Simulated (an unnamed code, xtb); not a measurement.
## Isomers of C4H6F2SSe in order of energy

9 gas-phase structures of C4H6F2SSe, from a drawn sample of its isomers (lower ones may exist). Each was relaxed with GFN2-xTB; where two conformers were screened, the lower at r2SCAN-D4/def2-SVP is listed:

A. `FC1(F)CC[Se]CS1`, a singlet
B. `FC1(F)CCSC[Se]1`, a singlet
C. `FC1(F)CSCC[Se]1`, a singlet
D. `FC(F)[C@@H]1CSC[Se]1`, a singlet
E. `C[Se]/C(F)=C\SCF`, a singlet
F. `FC(F)S[C@@H]1CC[Se]1`, a singlet
G. `CC(=S)[C@H]([SeH])C(F)F`, a singlet
H. `CC(=S)C[Se]C(F)F`, a singlet
I. `CS[C@@]1(F)C[Se][C@H]1F`, a singlet

Which do you expect lowest at r2SCAN-D4/def2-SVP, and how would the others follow?

Calculated order at r2SCAN-D4/def2-SVP: D (0.0), A (1.6), B (3.6), C (4.5), G (11.6), H (20.1), I (21.6), F (21.6), E (32.4) kcal/mol. Less than 1 kcal/mol parts B and C; I and F, so the order within those pairs means little.

Energies above the lowest of each column, in kcal/mol; the last columns are at B3LYP/def2-SVP geometries and were run for some of them only (a dash: not run or not comparable):

```csv
structure,GFN2-xTB,HF/STO-3G,r2SCAN-D4/def2-SVP,B3LYP/def2-SVP,CCSD(T)/def2-SVP + ΔMP2/def2-TZVPP
D,0.0,2.4,0.0,0.0,0.0
A,2.2,0.0,1.6,2.9,4.4
B,0.4,2.5,3.6,4.6,6.3
C,1.3,3.8,4.5,5.5,7.4
G,12.0,53.4,11.6,9.3,14.0
H,16.4,51.4,20.1,–,–
I,14.5,20.1,21.6,–,–
F,15.3,20.9,21.6,–,–
E,27.1,45.9,32.4,–,–
```

CCSD(T)/def2-SVP + ΔMP2/def2-TZVPP puts D lowest of those it was run on; HF/STO-3G picks A. Flexible structures stand in one conformer each, not always the lowest. Frequencies (GFN2-xTB) were run for A, B, C, D, G alone. The ΔMP2 step shifts differences by up to 7.4 kcal/mol, which makes them less sure. ΔMP2 is the change of the MP2 energy from the smaller to the larger basis.

Over these structures GFN2-xTB departs from r2SCAN-D4/def2-SVP by 2.3 kcal/mol on average once a common shift is removed. The r2SCAN-D4/def2-SVP energy: about 1.1 s on a shared host (unnamed code).

Hardware used for the timed runs behind this: 4 threads of AMD EPYC 9R45 (Zen 5). The machines were shared, and the unnamed code was a development build.
